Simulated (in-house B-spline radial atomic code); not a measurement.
Ionisation energies along the 92-electron series, configuration [Rn] 5f6, as differences of self-consistent energies. NIST's values go from ground level to ground level; the uncertainty of those that are theory runs from under 0.1 % in few-electron ions to several per cent in heavy many-electron ones. Computed with a radial B-spline atomic code at the basis-set limit: non-relativistic Hartree-Fock, average of the configuration, point nuclei.

For ions that NIST doesn't list, the configuration is carried over from the isoelectronic series.

This level leaves out relativity, spin-orbit splitting included, which matters for heavy ions.

| ion | configuration after | ionisation energy (eV) | IE/(q+1)² (eV) |
| --- | --- | --- | --- |
| Rg19+ | [Rn] 5f5 | 513.2 | 1.283 |
| Cn20+ | [Rn] 5f5 | ? | ? |
| Fl22+ | [Rn] 5f5 | 637.6 | 1.2053 |
| Mc23+ | [Rn] 5f5 | ? | ? |
| Lv24+ | [Rn] 5f5 | 726.5 | 1.1624 |
| Ts25+ | [Rn] 5f5 | 772.7 | 1.143 |
| Og26+ | [Rn] 5f5 | 820.0 | 1.1249 |

Q: Fill in the row of Cn20+.

A: ionisation energy (eV): 553.5; IE/(q+1)² (eV): 1.2551.

Q: Fill in the row of Mc23+.

A: ionisation energy (eV): 681.5; IE/(q+1)² (eV): 1.1831.

Run times: 14 timed runs behind this needed 0.08 to 0.15 s of wall time each (median 0.12 s), on one thread (processor not recorded).
